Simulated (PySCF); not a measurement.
An unknown gives this computed stick spectrum. The calculation used TDDFT CAM-B3LYP/def2-SVPD, vertical, gas phase, core orbitals frozen in the response (PySCF 2.14.0, density-fitted response routines). Geometries: PBE0-D3(BJ)/def2-SVP, one conformer each.

```
state  E (eV)      f  main configurations (H = HOMO, L = LUMO)
   S1    7.16  0.042                    H→L (73%), H→L+4 (13%)
   S2    7.41  0.023                   H→L+3 (82%), H→L+1 (9%)
   S3    7.60  0.031      H→L+1 (52%), H→L+2 (25%), H→L+3 (9%)
   S4    7.87  0.169     H→L+2 (30%), H→L+1 (28%), H-1→L (19%)
   S5    7.97  0.248                  H-1→L (63%), H→L+2 (19%)
   S6    8.09  0.067                  H→L+5 (58%), H→L+6 (21%)
```

Orbital energies (eV): HOMO-3 -10.81, HOMO-2 -10.58, HOMO-1 -9.99, HOMO -9.23, LUMO 1.05, LUMO+1 1.23, LUMO+2 1.52.

Question: Which structure fits?
A. `CCC[SiH2][SiH3]`
B. `CC/C=C\F`
C. `C/C=C(/C)F`

Answer: A. Its S1, at 7.16 eV, is the highest among the candidates; the nearest of the others has S1 at 6.87 eV. S1 is HOMO→LUMO (73%), HOMO→LUMO+4 (13%). Löwdin shares by element: HOMO silicon 62%, carbon 12% or more, hydrogen 5% or more (atoms not listed hold the other 21%); LUMO silicon 35%, carbon 17% or more (atoms not listed hold the other 48%). At the same level the other candidates give, for their lowest levels:
- `C/C=C(/C)F`: 6.46 eV (f 0.003); 7.35 eV (f 0.529); 7.42 eV (f 0.002); 7.70 eV (f 0.004); 8.49 eV (f 0.016); T1 4.36 eV; HOMO -8.24, LUMO 1.34 eV
- `CC/C=C\F`: 6.87 eV (f 0.029); 7.42 eV (f 0.398); 7.75 eV (f 0.039); 8.04 eV (f 0.006); 8.49 eV (f 0.023); T1 4.40 eV; HOMO -8.64, LUMO 1.29 eV

The values belong to the conformer `[CH3:1][CH2:2][CH2:3][SiH2:4][SiH3:5]`: C1–C2–C3–Si4 179°, C2–C3–Si4–Si5 57°.
Triplets come from the Tamm–Dancoff approximation.

Without π bonds the low states may be Rydberg-like; a valence basis with one diffuse set may place them up to an eV too high.

Time and hardware: 3 timed runs behind this (TDDFT CAM-B3LYP/def2-SVPD; inputs of 12 to 17 atoms) took 27 to 97 s of wall time each, on one thread of Arm Neoverse V1 or Intel Xeon at 2.5 GHz (where recorded). Some hosts were shared, so the times are rough.
